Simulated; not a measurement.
The numbers below are computed, except where a source is named.
Species: Pu+. Configuration: [Rn] 5f7 (not the ground configuration). Code: a radial shooting solver on a logarithmic mesh with Libxc functionals. Model: scalar-relativistic Kohn-Sham, r2SCAN, spin-polarised, spherical densities, finite nucleus; open shells are filled with parallel spins first (spin-orbit coupling, left out, can overturn this in heavy ions); meta-GGA in the generalised Kohn-Sham scheme; Fermi nuclear charge, rms radius 5.9048 fm.

Unscreened Slater integrals over Kohn-Sham orbitals (cm^-1). They are taken over the spin-up orbitals.

\begin{tabular}{lr}
integral & value \\ \hline
F0(5f,5f) & 137560 \\
F2(5f,5f) & 65272 \\
F4(5f,5f) & 41713 \\
F6(5f,5f) & 30317 \\
F0(5f,6p) & 119000 \\
F2(5f,6p) & 54033 \\
G2(5f,6p) & 39487 \\
G4(5f,6p) & 28229 \\
F0(5f,6s) & 136500 \\
G3(5f,6s) & 44345 \\
F0(5f,5d) & 169960 \\
F2(5f,5d) & 76045 \\
F4(5f,5d) & 47924 \\
G1(5f,5d) & 87856 \\
G3(5f,5d) & 53923 \\
G5(5f,5d) & 38345 \\
F0(6p,6p) & 110320 \\
F2(6p,6p) & 60002 \\
F0(6p,6s) & 121280 \\
G1(6p,6s) & 74776 \\
F0(6p,5d) & 135560 \\
F2(6p,5d) & 43889 \\
G1(6p,5d) & 12773 \\
G3(6p,5d) & 12142 \\
F0(6s,6s) & 137890 \\
F0(6s,5d) & 162940 \\
G2(6s,5d) & 27806 \\
F0(5d,5d) & 232710 \\
F2(5d,5d) & 123320 \\
F4(5d,5d) & 83987 \\
\end{tabular}

Derived for the open shells (J is the average intra-shell exchange parameter used in DFT+U). 5f: F4/F2 = 0.639, F6/F2 = 0.464, J = (286 F2 + 195 F4 + 250 F6)/6435 = 5343 cm^-1.

The run behind this needed 0.31 s of wall time on one thread (processor not recorded).
